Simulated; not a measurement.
Numerical settings for neutral oganesson, [Rn] 5f14 6d10 7s2 7p6. Calculated with a radial shooting solver on a logarithmic mesh with Libxc functionals: scalar-relativistic Kohn-Sham, PBE, spin-polarised, spherical densities, point nucleus. The defaults (mesh step 0.008 in ln r, mesh end at 40 bohr or more with all orbitals vanishing there, Anderson mixing 0.5 over 9 steps, residual threshold near 1e-9 with the energy settled to 1e-9 hartree or 1e-11 of itself, here a cap of 82 iterations) give E = -54493.026 hartree and 7p at -7.089 eV in 14 iterations. Run on one thread of a shared host, so times are rough (Arm Neoverse N1): 0.57 s of CPU time, 0.57 s wall, 14 iterations on 2728 mesh points. Changes against that run (0 stands for a change within the tolerance of the run):

setting                    iterations  converged  E (mhartree)  e(7p) (meV)  CPU (s)
mesh step in ln r 0.08              2         no      diverged            -     0.03
mesh step in ln r 0.003            14        yes             0            0      1.4
mesh step in ln r 0.005            14        yes             0            0     0.91
mesh end (bohr) 20                 14        yes             0            0     0.54
mesh end (bohr) 5                  14        yes          +176    +2.76e+03      0.5
residual threshold 0.001           11        yes             0       -0.103     0.48
residual threshold 1e-13           21        yes             0            0     0.66
mixing 1.5                         15        yes             0            0      0.6
linear mixing, mixing 0.2          82         no             0            0      2.4
linear mixing, mixing 0.5          31        yes             0            0        1
mixing history 2                   21        yes             0            0     0.75
iteration cap 8                     8         no       -0.0138        +1.14     0.36

Settings that end as converged yet miss the energy by more than 1 mhartree: mesh end (bohr) 5 (+0.176 hartree). A mesh that ends early acts as a hard wall.
